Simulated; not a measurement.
The numbers below are computed, except where a source is named.
All-electron atom: Cf81+ in [Ne] 3s2 3p5. Code: a radial shooting solver on a logarithmic mesh with Libxc functionals. Model: scalar-relativistic Kohn-Sham, PBEsol, spin-polarised, spherical densities, finite nucleus; open shells are filled with parallel spins first (spin-orbit coupling, left out, can overturn this in heavy ions); Fermi nuclear charge, rms radius 5.84 fm (estimated from 0.836 A^(1/3) + 0.57 fm). Some entries of the table are withheld. Estimate them.

| orbital | occ. | eigenvalue (eV) | <r^2> (bohr^2) | r(max) (bohr) |
|---|---|---|---|---|
| 1s up | 1 | -143026.9 | 0.0002179 | 0.007214 |
| 1s down | 1 | -143021.4 | 0.0002179 | 0.007214 |
| 2s up | 1 | -33319.21 | 0.003177 | 0.04355 |
| 2s down | 1 | -33315.27 | 0.003176 | 0.04356 |
| 2p up | 3 | (1) | 0.002922 | 0.03786 |
| 2p down | 3 | (2) | 0.002921 | 0.03786 |
| 3s up | 1 | (3) | 0.01848 | 0.1200 |
| 3s down | 1 | (4) | 0.01849 | 0.1200 |
| 3p up | 3 | (5) | 0.01960 | 0.1226 |
| 3p down | 2 | (6) | 0.01961 | 0.1226 |

Answer. 
(1) 2p up eigenvalue (eV): -28441.22
(2) 2p down eigenvalue (eV): -28435.85
(3) 3s up eigenvalue (eV): -13161.24
(4) 3s down eigenvalue (eV): -13147.83
(5) 3p up eigenvalue (eV): -11769.86
(6) 3p down eigenvalue (eV): -11756.55

Timing: the run behind this took 0.1 s on one thread (processor not recorded).
